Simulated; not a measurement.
Z-matrix (Å, degrees):
```
C
Sn 1 2.188
H 1 1.094 2 110.1
H 1 1.092 2 111.0 3 -120.5
H 1 1.094 2 110.1 3 119.1
O 2 2.190 1 89.9 3 78.2
O 2 2.190 1 89.9 3 162.8
C 6 1.259 2 126.0 1 76.8
C 7 1.259 2 126.0 1 -76.8
C 8 1.393 6 128.2 2 8.2
H 8 1.098 6 115.2 2 -172.8
H 9 1.098 7 115.2 2 172.8
H 10 1.082 8 117.4 6 179.7
```

The species carries charge 0 and has multiplicity 1. Sn takes the def2 core potential.

Q: List the B3LYP/def2-TZVPP orbital energies in eV. (Estimate.)

A: the program gave: Occupied: -521.08, -521.08, -279.52, -279.52, -276.89, -275.88, -138.21, -93.17, -93.08, -92.85, -29.13, -28.89, -27.37, -27.26, -27.14, -27.11, -27.08, -21.46, -18.22, -18.09, -16.01, -14.37, -13.67, -12.71, -12.24, -11.93, -11.03, -10.53, -10.42, -10.27, -8.50, -7.92, -7.21, -5.88. Lowest empty: -2.09, -0.88, -0.29, 0.94, 1.17, 1.71, 1.83, 2.03.

B3LYP here is the variant with VWN-RPA as its local correlation; programs differ in this.
